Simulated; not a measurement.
Reactions of `C[CH](C)[Mg][OH]`.

Computed with an electronic-structure code on PBE0-D4/def2-TZVP structures; ΔE is electronic, products minus reactants. CCSD(T)/CBS is the MP2 limit (def2-TZVPP, def2-QZVPP) plus CCSD(T) − MP2 in def2-TZVPP, frozen cores. This one scheme is used for every species, atoms too. DFT in def2-TZVPP. B3LYP here is the variant with VWN-RPA as its local correlation; programs differ in this. Open shells (•) are unrestricted, without spin–orbit coupling. Spin–orbit coupling would lower the free atoms: a little for C, O. For Br, Mg outer-core shells are correlated without core-valence functions, so the limit isn't a true one: a few kJ/mol of doubt a bond, and 10 to 20 or more in all where bonds break to atoms. Scalar relativity is left out up to krypton. Each species was taken in one conformer, which may not be the lowest.

```csv
reaction,CCSD(T)/CBS(def2) (kcal/mol)
`C[CH](C)[Mg][OH]` + propane → `C[CH](C)[Mg][CH](C)C` + H₂O,40.4
`C[CH](C)[Mg][OH]` + H₂ → `C[CH2][Mg][OH]` + CH₄,?
`C[CH](C)[Mg][OH]` + CH₃SH → `C[S][Mg][OH]` + propane,-36.9
`C[CH](C)[Mg][OH]` + HBr → `[OH][Mg][Br]` + propane,-59.7
`C[CH](C)[Mg][OH]` + `C=C(Cl)OC` → `C=C(Cl)OCC` + `C[CH2][Mg][OH]`,-6.0
`C[CH](C)[Mg][OH]` + H₂ → `C[CH](C)[MgH]` + H₂O,?
`C[CH](C)[Mg][OH]` → 3 C• + 8 H• + Mg (atom) + O•,1139.9
`C[CH](C)[Mg][OH]` + HCl → `C[CH](C)[Mg][Cl]` + H₂O,?
`C[CH](C)[Mg][OH]` + `CO[SiH](N)F` → `CO[Si](C)(N)F` + `C[CH2][Mg][OH]`,-15.1
`C[CH](C)[Mg][OH]` + H–F → `C[CH](C)[Mg][F]` + H₂O,-14.3
```

Task: Fill in the missing values. (An estimate is asked.)

Result: Computed: `C[CH](C)[Mg][OH]` + H₂ → `C[CH2][Mg][OH]` + CH₄: -18.8 kcal/mol; `C[CH](C)[Mg][OH]` + H₂ → `C[CH](C)[MgH]` + H₂O: +26.3 kcal/mol; `C[CH](C)[Mg][OH]` + HCl → `C[CH](C)[Mg][Cl]` + H₂O: -20.2 kcal/mol.

Largest T1 diagnostic: 0.011, for `C=C(Cl)OC`.

Wall times of runs on species here (2 to 13 atoms): CCSD(T)/def2-QZVPP single point (7 runs), 0.15 to 14 s each; PBE0-D4/def2-TZVP vibrational analysis (16 runs), 0.15 s to 5.2 min each. They ran on 2 to 4 threads of various AMD EPYC, Arm Neoverse and Intel Xeon processors (where recorded). Some hosts were shared, and the program was a development build.
